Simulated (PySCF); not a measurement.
C$_{3}$H$_{6}$Cl (SMILES [CH2]CCCl), doublet, at a GFN2-xTB geometry; CCSD/STO-3G run with PySCF.

Starting point, a job that works:

Here is a job for PySCF.
```python
from pyscf import gto, scf, cc

mol = gto.M(
    atom='''
C     1.01004519   -0.59141257    0.01804838
C     2.39623104   -0.09879675   -0.00017113
C     0.02437817    0.59306770   -0.01533662
H     0.81435877   -1.16953832    0.92361527
H     0.80953602   -1.21837179   -0.85418657
Cl   -1.66354710    0.01486371   -0.00038923
H     2.86745217    0.16131528   -0.92770128
H     2.89985337    0.14732831    0.91380985
H     0.15203642    1.22921107    0.85976434
H     0.15313749    1.18022195   -0.92392847
''',
    basis='sto-3g',
    spin=1,
    verbose=4,
)

mf = scf.UHF(mol)
mf.kernel()

mycc = cc.CCSD(mf)
mycc.kernel()
print('E(CCSD) = %.10f' % mycc.e_tot)
```

It converges to -570.43731 Eh.

Edit:
```diff
     spin=1,
+    charge=1,
 )
```

Question: What happens when this is run?

Answer: The charge was typed as 1. The program stops before any SCF cycle: `RuntimeError: Electron number 40 and spin 1 are not consistent`.

Edit:
```diff
 mf = scf.UHF(mol)
-mf.kernel()
```

Question: What happens when this is run?

Answer: The SCF wasn't run ahead of the correlated step. The program accepts it and gives the same energy as the correct input, -570.43731 Eh, so here the slip does no harm.

Edit:
```diff
     atom='''
-C     1.01004519   -0.59141257    0.01804838
-C     2.39623104   -0.09879675   -0.00017113
-C     0.02437817    0.59306770   -0.01533662
-H     0.81435877   -1.16953832    0.92361527
-H     0.80953602   -1.21837179   -0.85418657
-Cl   -1.66354710    0.01486371   -0.00038923
-H     2.86745217    0.16131528   -0.92770128
-H     2.89985337    0.14732831    0.91380985
-H     0.15203642    1.22921107    0.85976434
-H     0.15313749    1.18022195   -0.92392847
+C     1.90870878   -1.11760778    0.03410650
+C     4.52822040   -0.18669880   -0.00032339
+C     0.04606806    1.12073553   -0.02898201
+H     1.53891504   -2.21010712    1.74537990
+H     1.52980137   -2.30238900   -1.61417868
+Cl   -3.14364841    0.02808834   -0.00073554
+H     5.41869928    0.30484170   -1.75310134
+H     5.47992867    0.27841016    1.72685035
+H     0.28730719    2.32287227    1.62471913
+H     0.28938792    2.23029625   -1.74597177
 ''',
```

Question: What happens when this is run?

Answer: Coordinates in bohr were typed where the program reads ångström. The run doesn't converge: `UCCSD not converged`.

Edit:
```diff
     basis='sto-3g',
-    spin=1,
+    spin=2,
 )
```

Question: Predict the outcome of the edited job.

Answer: spin was given the multiplicity 2S+1, but PySCF reads 2S. The program stops before any SCF cycle: `RuntimeError: Electron number 41 and spin 2 are not consistent`.

Edit:
```diff
-H     0.80953602   -1.21837179   -0.85418657
+H     0.80953602   -1.21837179
```

Question: What does the program do after this edit?

Answer: The z coordinate of atom 5 was lost. The program stops before any SCF cycle: `ValueError: Coordinates error in H     0.80953602   -1.21837179`.
